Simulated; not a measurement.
Pu, 94 electrons, occupied as [Rn] 5f5.5 6d0.5 7s2 (fractional occupations, a model configuration).

Method: scalar-relativistic Kohn-Sham, PBEsol, spin-unpolarised, spherical densities, finite nucleus; Fermi nuclear charge, rms radius 5.8948 fm; computed with a radial shooting solver on a logarithmic mesh with Libxc functionals.

Energy parts (eV):
part                       energy
total                  -803879.96
kinetic                 952542.10
electron-nucleus      -2041652.88
Hartree                 298385.57
exchange-correlation    -13154.74

Orbitals (lengths in bohr, moments of r in powers of bohr):
| orbital | occ. | eigenvalue (eV) | <r> | <r^4> | <1/r> |
|---|---|---|---|---|---|
| 1s | 2 | -122137.6 | 0.01323 | 1.749e-07 | 127.4 |
| 2s | 2 | -23029.52 | 0.05551 | 0.00002369 | 30.05 |
| 2p | 6 | -19004.78 | 0.05200 | 0.00002200 | 24.82 |
| 3s | 2 | -5855.821 | 0.1432 | 0.0008342 | 11.06 |
| 3p | 6 | -4743.806 | 0.1479 | 0.001010 | 9.596 |
| 3d | 10 | -3806.669 | 0.1347 | 0.0007815 | 8.881 |
| 4s | 2 | -1510.835 | 0.3095 | 0.01667 | 4.835 |
| 4p | 6 | -1147.651 | 0.3341 | 0.02337 | 4.233 |
| 4d | 10 | -791.9143 | 0.3463 | 0.02916 | 3.824 |
| 4f | 14 | -418.8018 | 0.3405 | 0.03241 | 3.483 |
| 5s | 2 | -338.8436 | 0.6393 | 0.2919 | 2.199 |
| 5p | 6 | -225.1020 | 0.7206 | 0.4842 | 1.892 |
| 5d | 10 | -108.0121 | 0.8424 | 0.9812 | 1.574 |
| 6s | 2 | -50.4333 | 1.411 | 7.133 | 0.9356 |
| 6p | 6 | -23.5810 | 1.762 | 18.64 | 0.7336 |
| 7s | 2 | -4.1590 | 4.011 | 521.1 | 0.3111 |
| 5f | 5.5 | -3.5621 | 1.385 | 15.98 | 0.9848 |
| 6d | 0.5 | -1.7894 | 3.402 | 429.0 | 0.3871 |

The highest occupied level is 6d at -1.789 eV. Summed over all electrons, <r^2> = 99.59 bohr^2, which gives a Langevin (diamagnetic) susceptibility term of -78.9 x 10^-6 cm^3/mol.

The calculation behind this needed 0.21 s (wall time) on one thread (processor not recorded).
